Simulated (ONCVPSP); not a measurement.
# Hf (Z = 72): ONCV pseudisation with LDA (Perdew-Wang 92), fully relativistic reference atom.

Hf (Z = 72), optimised norm-conserving Vanderbilt (ONCV), made with ONCVPSP 4.0.1 (LDA (Perdew-Wang 92), fully relativistic). Core [Kr] 4d10 4f14 5s2, reference 5p6 5d2 6s1.5 (charge +0.5). Waves: 6s: rc 2.80 bohr, ncon 4, nbas 9, qcut 2.9 1/bohr, 3 projectors, debl 2 Ha; 5p: rc 2.10 bohr, ncon 4, nbas 7, qcut 6.5 1/bohr, 2 projectors, debl 3.1 Ha; 5d: rc 3.10 bohr, ncon 3, nbas 8, qcut 4 1/bohr, 1 projector. Local part: polynomial inside 1.80 bohr (lpopt 5, dvloc0 3 Ha). Core correction: none.

Open shells are filled in proportion to 2j + 1.

All-electron outer shells of the reference configuration (LDA (PZ), scalar-relativistic, ld1.x):

```tsv
shell	level (eV)	outermost node (bohr)	outermost maximum (bohr)
5p	-39.06	0.60	1.16
4f	-20.38	–	0.45
6s	-8.17	1.36	2.82
5d	-6.04	0.67	1.69
```

Task: Does the generator finish with these settings?

Result: No. ONCVPSP 4.0.1 stopped with "ERROR pspot: first pseudo wave function has node, program will stop": the optimised pseudo-wave of the first projector has a node, so the radial equation cannot be inverted for a potential. It happened in the s channel.

The ONCVPSP run behind this lasted 0.4 s of wall time on one thread (processor not recorded).
